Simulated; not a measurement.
Values are calculated unless marked as measured or tabulated.
All-electron atom: Th4+ in [Hg] 6p5.5 5f0.5 (fractional occupations, a model configuration). Code: a radial shooting solver on a logarithmic mesh with Libxc functionals. Model: Dirac Kohn-Sham, PW91, spin-unpolarised, spherical densities, point nucleus; open shells fill j = l - 1/2 first.

Normalised radial functions P(r) = r R(r) (large component), r in bohr:

```
   r/bohr * 5d5/2, o 6p1/2 (the largest magnitude, 1.19, reaches the edge; | marks zero, & curves that meet)
0.0005596                             &
0.0007584                             &
 0.001028                             &
 0.001393                             &
 0.001873                             &
 0.002538                             *o
  0.00344                             *o
 0.004662                             *o
 0.006318                             *o
 0.008563                             * o
  0.01151                             *  o
   0.0156                             |* o
  0.02115                             |*  o
  0.02866                             | * o
  0.03884                             |  o*
  0.05264                             o      *
  0.07077                          o  |         *
  0.09591                        o    |         *
     0.13                         o   |      *
   0.1762                          *  | o
   0.2388                *            |      o
   0.3236               *             |    o
   0.4385                       o    *|
   0.5896                  o          |                *
   0.7991                         o   |                          *
    1.083                             |           o          *
    1.468                             |           *        o
    1.989                             |   *            o
    2.696                             |*      o
    3.624                             * o
    4.912                             &
    6.657                             &
```

5d5/2: eigenvalue -119.53 eV, 2 radial nodes at r = 0.163, 0.449 bohr, <r> = 0.942 bohr, 90 % of the charge inside 1.37 bohr. 6p1/2: eigenvalue -60.690 eV, 4 radial nodes at r = 0.0543, 0.160, 0.375, 0.858 bohr, <r> = 1.68 bohr, 90 % of the charge inside 2.40 bohr.

Cost: the run behind this took 0.32 s of wall time on one thread (processor not recorded).
